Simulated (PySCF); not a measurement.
## Configurations of PaC

Unrestricted PBE0; basis Pa ANO-RCC-VDZP, C ANO-RCC-VDZP; spin-free X2C with a Gaussian nucleus; PySCF 2.14. The search starts from ions with several 5f fillings and holds each by maximum overlap.

The lowest solution has 2Ms+1 = 4, about 1.5 5f electrons, near 1.88 Å.

The lowest solution of each spin and filling, followed along the bond (rough minima from three points):

| 2Ms+1 | 5f population | ⟨S²⟩ at the start | R at minimum (Å) | Te (eV) |
| --- | --- | --- | --- | --- |
| 4 | 1.53 | 3.76 | 1.88 | 0.00 |
| 2 | 1.57 | 1.80 | 1.90 | 0.24 |

Solutions at the starting distance of 2.065 Å, counted from the lowest; the search is not exhaustive:

```tsv
2Ms+1	5f population	E (eV)	⟨S²⟩	⟨Lz²⟩	μ (D)
4	1.53	0.00	3.76	7.2	-5.45
2	1.57	0.11	1.80	9.0	-4.92
4	1.61	0.45	3.79	9.9	-5.07
4	1.61	0.45	3.80	10.0	-5.04
4	1.50	0.49	4.20	4.6	-3.06
6	1.78	0.53	8.76	9.7	-3.69
4	1.58	0.53	3.99	9.4	-2.49
4	1.54	0.55	4.10	5.6	-3.01
6	1.70	0.56	8.76	7.4	-3.68
6	1.68	0.59	8.76	5.5	-3.48
6	1.91	0.59	8.76	10.0	-3.62
6	2.05	0.62	8.76	11.0	-3.75
```

Partly filled real f orbitals mix terms, so no term symbols are given. A population far from a whole number shows f orbitals mixing with d and ligand orbitals, not a clean configuration. A positive dipole means Pa(−)C(+).

These are scalar-relativistic numbers at best; spin–orbit coupling would shift them, the dissociation energy most. The state is the lowest single determinant that the PBE0 search found; with open d or f shells the true ground state can be another one.

Time and hardware: a run of the PySCF calculation behind this (2 atoms in its input) took 11 min of wall time on 2 threads of Arm Neoverse V1. The host was shared, so the time is rough.
